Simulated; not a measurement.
## Nudged elastic band run: F$_{3}$H$_{4}$NSi

Input file:

```yaml
crystal:
  periodic: [false, false, false]
  atoms:
    - { symbol: Si, position_ang: [-0.866749, -0.975726, -0.350395] }
    - { symbol: H, position_ang: [0.410069, -1.688301, -0.294402] }
    - { symbol: F, position_ang: [-2.038838, -1.990634, -0.758571] }
    - { symbol: F, position_ang: [-1.263817, -0.33903, 1.06975] }
    - { symbol: F, position_ang: [-0.852757, 0.198567, -1.446185] }
    - { symbol: H, position_ang: [1.857902, 0.553348, 0.4536] }
    - { symbol: "N", position_ang: [1.31327, 1.41274, 0.515089] }
    - { symbol: H, position_ang: [0.573299, 1.26375, 1.199762] }
    - { symbol: H, position_ang: [0.867723, 1.565287, -0.388648] }
magnetization:
  spin_polarized: true
basis:
  gaussian: { orbitals: def2-SVP }
hamiltonian:
  xc: b3lyp
  dispersion: d4
neb:
  order_check: false
  images: 5
  f_tol: 0.05
  max_iterations: 60
  final_atoms:
    - { symbol: Si, position_ang: [-1.22668608, 0.03000804, -0.29440046] }
    - { symbol: H, position_ang: [2.70864101, -1.41801781, 0.93117591] }
    - { symbol: F, position_ang: [-1.09600134, -1.1870515, -1.32887051] }
    - { symbol: F, position_ang: [-1.72934855, -0.50237683, 1.13157172] }
    - { symbol: F, position_ang: [-2.41558566, 0.94973634, -0.86530574] }
    - { symbol: H, position_ang: [2.11837549, -0.99367965, 0.7008482] }
    - { symbol: "N", position_ang: [0.26586137, 0.79455379, -0.10842265] }
    - { symbol: H, position_ang: [0.49474477, 1.32852218, 0.72262318] }
    - { symbol: H, position_ang: [0.880101, 0.99830643, -0.88921965] }
  initial_path:
    images:
      - { positions_ang: [[-0.866749, -0.975726, -0.350395], [0.410069, -1.688301, -0.294402], [-2.038838, -1.990634, -0.758571], [-1.263817, -0.33903, 1.06975], [-0.852757, 0.198567, -1.446185], [1.857902, 0.553348, 0.4536], [1.31327, 1.41274, 0.515089], [0.573299, 1.26375, 1.199762], [0.867723, 1.565287, -0.388648]] }
      - { positions_ang: [[-0.83237631, -0.80488307, -0.28077379], [0.54519039, -1.53653039, -0.02509245], [-1.63200256, -1.82254084, -0.95663829], [-1.36334543, -0.50816645, 1.1043682], [-1.15706525, 0.34601008, -1.20415175], [1.66622518, 0.24687863, 0.46088392], [1.16816114, 1.22761696, 0.37102181], [0.624685, 1.37975689, 1.04776697], [0.98062984, 1.47185918, -0.51738461]] }
      - { positions_ang: [[-0.79800362, -0.63404014, -0.21115259], [0.68031178, -1.38475977, 0.2442171], [-1.22516712, -1.65444769, -1.15470557], [-1.46287386, -0.67730291, 1.1389864], [-1.46137349, 0.49345317, -0.96211851], [1.47454835, -0.05959074, 0.46816784], [1.02305229, 1.04249392, 0.22695462], [0.67607099, 1.49576378, 0.89577194], [1.09353668, 1.37843137, -0.64612123]] }
      - { positions_ang: [[-0.76363093, -0.46319722, -0.14153138], [0.81543318, -1.23298916, 0.51352665], [-0.81833167, -1.48635453, -1.35277286], [-1.56240229, -0.84643936, 1.1736046], [-1.76568174, 0.64089625, -0.72008526], [1.28287153, -0.3660601, 0.47545176], [0.87794343, 0.85737089, 0.08288744], [0.72745699, 1.61177067, 0.7437769], [1.20644352, 1.28500355, -0.77485784]] }
      - { positions_ang: [[-0.91798264, -0.29879546, -0.19248774], [1.44650245, -1.29466537, 0.65274307], [-0.91088823, -1.38658685, -1.34480541], [-1.61805105, -0.73175185, 1.15959364], [-1.98231638, 0.74384295, -0.76849209], [1.56137285, -0.57526662, 0.5505839], [0.67391607, 0.83643186, 0.01911741], [0.64988625, 1.51735451, 0.73672566], [1.09766268, 1.18943785, -0.81297845]] }
      - { positions_ang: [[-1.07233436, -0.13439371, -0.2434441], [2.07757173, -1.35634159, 0.79195949], [-1.00344478, -1.28681918, -1.33683796], [-1.6736998, -0.61706434, 1.14558268], [-2.19895102, 0.84678965, -0.81689892], [1.83987417, -0.78447313, 0.62571605], [0.46988872, 0.81549282, -0.04465262], [0.57231551, 1.42293834, 0.72967442], [0.98888184, 1.09387214, -0.85109905]] }
      - { positions_ang: [[-1.22668608, 0.03000804, -0.29440046], [2.70864101, -1.41801781, 0.93117591], [-1.09600134, -1.1870515, -1.32887051], [-1.72934855, -0.50237683, 1.13157172], [-2.41558566, 0.94973634, -0.86530574], [2.11837549, -0.99367965, 0.7008482], [0.26586137, 0.79455379, -0.10842265], [0.49474477, 1.32852218, 0.72262318], [0.880101, 0.99830643, -0.88921965]] }
```

Run as:

```bash
$ dft run input.yaml --threads 2 --pin off --max-ram 3072MiB --backend cpu --events-out ev --progress --plain --runs-dir out
```

Output, in part (warnings, iteration lines, the closing report on the highest movable image, with atoms numbered from 0):

```
NEB end point (image 0): max|allowed force component| = 1.440e-2 eV/Å (the criterion of neb.relax_end_points is 1.000e-2)
NEB end point (image 6): max|allowed force component| = 1.878e-2 eV/Å (the criterion of neb.relax_end_points is 1.000e-2)
NEB iter   1: max|band force component| = 1.117e1 eV/Å  barrier→ = 3.7454 eV  barrier← = 4.1498 eV  Δτ_max = 0.2000 Å  (189 SCF iters)
NEB iter   2: max|band force component| = 3.913e0 eV/Å  barrier→ = 1.8140 eV  barrier← = 2.2183 eV  Δτ_max = 0.2000 Å  (144 SCF iters)
NEB iter   3: max|band force component| = 3.645e0 eV/Å  barrier→ = 1.8904 eV  barrier← = 2.2948 eV  Δτ_max = 0.0998 Å  (142 SCF iters)
NEB iter   4: max|band force component| = 1.444e0 eV/Å  barrier→ = 1.6720 eV  barrier← = 2.0764 eV  Δτ_max = 0.1533 Å  (140 SCF iters)
NEB iter   5: max|band force component| = 9.177e-1 eV/Å  barrier→ = 1.6406 eV  barrier← = 2.0450 eV  Δτ_max = 0.1985 Å  (131 SCF iters)
NEB iter   6: max|band force component| = 6.155e-1 eV/Å  barrier→ = 1.6410 eV  barrier← = 2.0454 eV  Δτ_max = 0.0981 Å  (129 SCF iters)
NEB iter   7: max|band force component| = 4.032e-1 eV/Å  barrier→ = 1.6201 eV  barrier← = 2.0245 eV  CI = image 3  Δτ_max = 0.1091 Å  (125 SCF iters)
NEB iter   8: max|band force component| = 1.881e-1 eV/Å  barrier→ = 1.6217 eV  barrier← = 2.0261 eV  CI = image 3  Δτ_max = 0.0441 Å  (128 SCF iters)
NEB iter   9: max|band force component| = 2.455e-1 eV/Å  barrier→ = 1.6182 eV  barrier← = 2.0226 eV  CI = image 3  Δτ_max = 0.0223 Å  (128 SCF iters)
NEB iter  10: max|band force component| = 9.707e-2 eV/Å  barrier→ = 1.6164 eV  barrier← = 2.0208 eV  CI = image 3  Δτ_max = 0.0251 Å  (125 SCF iters)
NEB iter  11: max|band force component| = 5.215e-2 eV/Å  barrier→ = 1.6153 eV  barrier← = 2.0197 eV  CI = image 3  Δτ_max = 0.0323 Å  (126 SCF iters)
NEB iter  12: max|band force component| = 5.329e-2 eV/Å  barrier→ = 1.6149 eV  barrier← = 2.0193 eV  CI = image 3  Δτ_max = 0.0161 Å  (128 SCF iters)
NEB iter  13: max|band force component| = 2.955e-2 eV/Å  barrier→ = 1.6148 eV  barrier← = 2.0192 eV  CI = image 3  Δτ_max = 0.0000 Å  (255 SCF iters)
Total energy: -17577.32461675 eV, -645.9547653272 hartree
Atom 0 at    -0.648258    -0.387048    -0.108764 Å, force     0.023134    -0.008295     0.011224 eV/Å
Atom 1 at     0.694197    -1.344710     0.542086 Å, force    -0.009361    -0.007858    -0.004459 eV/Å
Atom 2 at    -0.581632    -1.368195    -1.388836 Å, force    -0.000358    -0.002334    -0.007420 eV/Å
Atom 3 at    -1.418840    -0.744510     1.264250 Å, force    -0.002494     0.002080     0.007971 eV/Å
Atom 4 at    -1.741457     0.669902    -0.700334 Å, force    -0.006508     0.004325    -0.006565 eV/Å
Atom 5 at     1.145244    -0.365470     0.427868 Å, force    -0.002931     0.006148    -0.000977 eV/Å
Atom 6 at     0.771420     0.796024     0.045245 Å, force    -0.002722     0.009924     0.000857 eV/Å
Atom 7 at     0.661273     1.536187     0.744935 Å, force     0.001135    -0.002979    -0.001734 eV/Å
Atom 8 at     1.118155     1.207821    -0.826449 Å, force     0.000104    -0.001010     0.001103 eV/Å
Dipole moment:     0.702482     0.604188     0.079925 e Å
```

The forces met the threshold. Neighbouring images differ by up to 1.8 eV, so the band resolves the path poorly. A vibrational analysis at the climbing image gives one clearly imaginary mode, 1470i cm⁻¹: a first-order saddle point. The orbitals were unrestricted but ended closed-shell.

Final band (atoms are numbered from 1 in the order of the input):

| image | path coordinate (Å) | energy (kJ/mol) | Si1–H2 (Å) | H6–N7 (Å) | Si1–N7 (Å) |
| --- | --- | --- | --- | --- | --- |
| 0 | 0.00 | 0.0 | 1.46 | 1.02 | 3.35 |
| 1 | 1.22 | 10.4 | 1.46 | 1.02 | 3.18 |
| 2 | 2.45 | 22.1 | 1.50 | 1.02 | 2.10 |
| 3 | 3.67 | 155.8 | 1.77 | 1.28 | 1.85 |
| 4 | 4.77 | -17.2 | 2.69 | 2.20 | 1.69 |
| 5 | 5.87 | -38.0 | 3.74 | 2.70 | 1.69 |
| 6 | 6.97 | -39.0 | 4.37 | 2.70 | 1.69 |

Run time: 2.6 min on 2 threads of Intel(R) Xeon(R) Platinum 8375C CPU @ 2.90GHz (Ice Lake), with other jobs on the host, peak memory 0.28 GiB.
